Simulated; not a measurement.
Candidate structures and what became of them. SiF3(CH3). Multiplicity 1 throughout.

Level of theory: PBE0/def2-TZVP, restricted as run.

```tsv
	start	first stationary point	final structure	point group	ΔE (kcal/mol)
A	square pyramidal with the centre at the apex	first-order saddle (C3v; tetrahedral; against the end: another conformation, F–Si–C–H torsions 0/120° against 60°)	same bonds, tetrahedral	C3v	0.0
B	square pyramidal with the centre at the apex	first-order saddle (C3v; tetrahedral; against the end: another conformation, F–Si–C–H torsions 0/120° against 60°)	same bonds, tetrahedral	C3v	0.0
C	seesaw, trans F/F	minimum	same bonds, tetrahedral	C3v	0.0
D	tetrahedral	minimum	same bonds, tetrahedral	C3v	0.0
E	square planar, trans C/F, F/F	minimum	same bonds, tetrahedral	C3v	0.0
F	trigonal monopyramidal, C at the apex	minimum	same bonds, tetrahedral	C3v	0.0
G	square planar, trans C/F, F/F	minimum	same bonds, tetrahedral	C3v	0.0
```

A symmetric start tends to keep its symmetry and may stop on a saddle point; such points were followed down their imaginary modes. ΔE is the electronic energy of the final structure above the lowest one found. Bonds are judged by distance (1.2 times the sum of covalent radii, 1.32 for bridging hydrogen, 1.5 where pieces are held stiffly; atoms across a flat four-ring of two O, N, S or halogen bridges, and doubly bridged s-block atoms, are not joined). A few starts can't show that the lowest structure is among them.
